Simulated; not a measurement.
A nudged elastic band was laid between two geometries of C3H6Si (10 atoms, charge 0, multiplicity 1).

These are results of RKS BHLYP-D4/def2-SVP, not measurements.

```json
{
  "movable images": "7",
  "climbing image": "yes",
  "spring": "5.0 eV/Å²",
  "optimiser": "quadratic models (default)",
  "start path": "IDPP",
  "force threshold": "0.03 eV/Å",
  "iteration limit": "45",
  "end points": "relaxed"
}
```

Initial state:

```xyz
10
Properties=species:S:1:pos:R:3
Si -0.995 0.979 -0.928
C 0.018 -0.232 0.022
C 0.347 -1.439 0.352
C 1.134 -0.394 1.039
H -1.969 0.271 -1.789
H -1.719 1.862 0.015
H -0.105 1.812 -1.769
H 0.182 -2.499 0.230
H 0.940 -0.163 2.090
H 2.166 -0.198 0.738
```

Final state:

```xyz
10
Properties=species:S:1:pos:R:3
Si -1.045 1.046 -0.788
C -0.036 -0.166 0.164
C 0.097 -1.112 1.038
C 1.365 -0.703 0.398
H -0.902 0.774 -2.237
H -2.471 0.948 -0.405
H -0.553 2.417 -0.514
H -0.369 -1.769 1.756
H 2.087 -0.095 0.948
H 1.827 -1.340 -0.361
```

**Question.** What changes between the two ends?

**Answer.** No bond is made or broken. The dihedral H5–Si1–C2–C4 goes from -180 to 60°. The two ends are copies of one structure, up to a mirror image or an exchange of like atoms.

**Question.** What energy profile does the band end with?

**Answer.** The run converged. The highest image is number 4 of 0 to 8, 4.2 kJ/mol above the ends, which have the same energy within 2 meV. A vibrational analysis at the climbing image gives one clearly imaginary mode, 109i cm⁻¹: a first-order saddle point.

| image | path coordinate (Å) | energy (kJ/mol) | dihedral H5–Si1–C2–C4 (°) |
| --- | --- | --- | --- |
| 0 | 0.00 | 0.0 | -180 |
| 1 | 0.49 | 0.6 | 166 |
| 2 | 0.98 | 2.1 | 151 |
| 3 | 1.47 | 3.6 | 136 |
| 4 | 1.96 | 4.2 | 120 |
| 5 | 2.44 | 3.6 | 104 |
| 6 | 2.93 | 2.1 | 89 |
| 7 | 3.42 | 0.6 | 74 |
| 8 | 3.91 | 0.0 | 60 |

**Question.** What is the geometry of the highest image?

**Answer.** 
```xyz
10
Properties=species:S:1:pos:R:3:forces:R:3
Si -1.030 1.015 -0.854 0.00 0.00 0.00
C -0.014 -0.199 0.100 0.00 0.00 0.00
C 0.111 -1.323 0.731 0.00 0.00 0.00
C 1.348 -0.516 0.690 0.01 0.01 0.00
H -1.545 0.387 -2.093 0.00 0.00 0.00
H -2.180 1.471 -0.039 0.00 0.00 0.00
H -0.197 2.183 -1.213 0.00 0.00 0.00
H -0.346 -2.240 1.072 0.00 0.00 0.00
H 1.685 0.020 1.581 0.00 -0.01 0.00
H 2.168 -0.800 0.025 0.00 0.00 0.00
```

**Question.** What are the harmonic wavenumbers there?

**Answer.** 109i, 216, 240, 519, 669, 701, 832, 930, 976, 988, 989, 1036, 1043, 1115, 1129, 1221, 1555, 1860, 2290, 2294, 2309, 3127, 3204, 3362 cm⁻¹.

The run took 2.4 min on 1 thread of Arm Neoverse V1, with other jobs on the host, peak memory 0.17 GiB.
